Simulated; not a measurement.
`[NH2][Y]([F])[Cl]` + HCl → `[F][Y]([Cl])[Cl]` + NH₃ at 298.15 K and 1 bar (ligand exchange at a Y–N bond).

Isolated molecules relaxed with PBE0-D4/def2-TZVP; ΔE leaves out vibrations. CCSD(T)/CBS adds triple-zeta CCSD(T) − MP2 to the extrapolated MP2 energy (def2 sets, frozen cores). This one scheme is used for every species. Elements past krypton have def2 core potentials. For Y outer-core shells are correlated without core-valence functions, which leaves a few kJ/mol of doubt a bond. One conformer a species, not always the lowest.

| species | CCSD(T)/CBS energy (Eh) | H − E (kJ/mol) | S (J/(mol·K)) |
| --- | --- | --- | --- |
| `[NH2][Y]([F])[Cl]` | -653.94368 | 90.7 | 354.5 |
| HCl | -460.38127 | 26.6 | 186.8 |
| `[F][Y]([Cl])[Cl]` | -1057.86408 | 27.7 | 349.7 |
| NH₃ | -56.50880 | 100.5 | 192.4 |

H − E and S are ideal-gas, rigid-rotor, harmonic terms from PBE0-D4/def2-TZVP, for one conformer and one mirror image of each species. 1 Eh = 2625.50 kJ/mol, R = 8.31446 J/(mol·K).

Q: By hand: ΔE, ΔH, ΔS and ΔG.

A: ΔE = (-1057.86408) + (-56.50880) − (-653.94368) − (-460.38127) = -0.04793 Eh = -125.8 kJ/mol. Δ(H − E) = 27.7 + 100.5 − 90.7 − 26.6 = 10.9, so ΔH = -114.9 kJ/mol. ΔS = 349.7 + 192.4 − 354.5 − 186.8 = 0.8 J/(mol·K). ΔG = -114.9 − 298.15 × (0.8)/1000 = -115.1 kJ/mol.

Q: By hand: the equilibrium constant, and the temperature at which ΔG would vanish if ΔH and ΔS stayed fixed.

A: log₁₀ K = −ΔG/(RT ln 10) = 20.2. ΔH and −TΔS have one sign here, so there is no such temperature.

The number of gas molecules stays the same, so ΔS is small and ΔH decides. A doubt of 5 kJ/mol in ΔE shifts log₁₀ K by 0.9 here. Other conformers and mirror images would add mixing entropy, several J/(mol·K) or more a flexible species. Modes under 60 cm⁻¹, often nearly free rotors, make the harmonic entropy too high. These are equilibria of isolated gas molecules and say nothing of rates. Largest T1 diagnostic: 0.013 (customary marks: 0.02 for closed shells, 0.045 for open ones).

ΔS is within the doubt of such terms, so its sign, and with it that verdict, could turn.

Wall-clock times of runs on species here (2 to 6 atoms): PBE0-D4/def2-TZVP relaxation (4 runs), 0.65 to 27 s each; PBE0-D4/def2-TZVP vibrational analysis (4 runs), 1.5 to 70 s each. They ran on 2 to 4 threads of AMD EPYC 7R13 or Arm Neoverse V2 (where recorded). Some hosts were shared with other jobs. The program was a development build.
